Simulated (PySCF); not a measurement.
Q: Give a GFN2-xTB geometry of `CC#Cc1cncnc1`.

A: 
```
atom  x, y, z in Å
C1    -3.4658    0.1421   -0.0953
C2    -2.0253    0.0844   -0.0584
C3    -0.8231    0.0362   -0.0243
C4     0.5843   -0.0218    0.0143
C5     1.2853   -1.2318   -0.0472
N6     2.6033   -1.2831   -0.0125
C7     3.2462   -0.1325    0.0840
N8     2.6968    1.0676    0.1525
C9     1.3791    1.1258    0.1181
H10   -3.8783   -0.3193    0.8021
H11   -3.7986    1.1784   -0.1466
H12   -3.8369   -0.3944   -0.9685
H13    0.7655   -2.1784   -0.1258
H14    4.3269   -0.1773    0.1103
H15    0.9362    2.1122    0.1755
```

Orientation and origin are arbitrary. Atoms count from 1 in this order. The 6-membered ring C4–C5–N6–C7–N8–C9 has internal angles of 115.3° to 126.3°; it is planar, 0.00 Å rms from its mean plane, widest ring torsion 0°. All 4 C–N bonds measure 1.319 to 1.322 Å. The C–C distances run from 1.204 Å (C2≡C3, drawn triple) to 1.442 Å (C1–C2, drawn single), a spread of 0.238 Å. The 9 heavy atoms lie in one plane (0.001 Å rms).

Bonds between heavy atoms (Å): C1–C2 1.442, C2≡C3 1.204, C3–C4 1.409, C4–C5 1.400, C5–N6 1.319, N6–C7 1.322, C7–N8 1.322, N8–C9 1.319, C4–C9 1.400.

Structure optimised with GFN2-xTB, isolated species.

Point group: near Cs, missed by 0.19 Å at most; the miss may be what the optimiser left on a soft mode. No GFN2-xTB frequencies stand behind this structure, so it isn't proved a minimum.

The numbers are calculated, not measured.

Timing: the TDDFT CAM-B3LYP/def2-SVPD run behind this (15 atoms in its input) needed 80 s of wall time on one thread (processor not recorded).
